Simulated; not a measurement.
Reaction (ligand exchange at the Si–F bond): `C=C[Si@@H](O)[Si@@H](O)F` + HCl → `C=C[Si@H](O)[Si@@H](O)Cl` + H–F

Calculated with an electronic-structure code (gas phase, PBE0-D4/def2-TZVP geometries, no zero-point term in ΔE). CCSD(T)/CBS adds triple-zeta CCSD(T) − MP2 to the extrapolated MP2 energy (def2 sets, frozen cores). This one scheme is used for every species. DFT in def2-TZVPP. B3LYP here is the variant with VWN-RPA as its local correlation; programs differ in this. One conformer a species, not always the lowest.

Task: Is it downhill or uphill in electronic energy at CCSD(T)/CBS, and by how much? (Best estimate.)

Result: Computed: Uphill: ΔE = +8.9 kcal/mol.

Task: What do these levels give: PBE-D4, PBE0-D4, B3LYP-D4, ωB97X-V, B2PLYP, HF/def2-TZVPP, MP2/def2-TZVPP, SCS-MP2/def2-TZVPP, CCSD/def2-TZVPP, CCSD(T)/def2-TZVPP, HF/def2-QZVPP, MP2/def2-QZVPP? (An estimate is asked.)

Result: Computed: PBE-D4 7.8, PBE0-D4 7.7, B3LYP-D4 10.0, ωB97X-V 10.0, B2PLYP 11.1, HF/def2-TZVPP 13.2, MP2/def2-TZVPP 8.3, SCS-MP2/def2-TZVPP 9.9, CCSD/def2-TZVPP 10.5, CCSD(T)/def2-TZVPP 9.8, HF/def2-QZVPP 13.6, MP2/def2-QZVPP 8.0 kcal/mol.

Largest T1 diagnostic among the species: 0.012.

The D4 term adds −2.2 kcal/mol with B3LYP and −1.2 kcal/mol with PBE0; it sums over pairs of atoms, weighted by their polarisabilities, and B3LYP, whose exchange is more repulsive, gets the larger term. In def2-TZVPP, CCSD(T) changes the Hartree–Fock value by −3.4 kcal/mol (the triples alone add −0.7 kcal/mol) and MP2 changes it by −4.8 kcal/mol.

Wall-clock times of runs on species here (2 to 14 atoms): CCSD(T)/def2-QZVPP single point (2 runs), 0.75 to 0.95 s each on 2 threads; PBE0-D4/def2-TZVP relaxation (4 runs), 0.65 to 58 s each on 2 threads, plus one NVIDIA H100 GPU for 2 of the runs. The processor was AMD EPYC 7R13 (where recorded). Some hosts and some GPUs were shared, and the program was a development build.
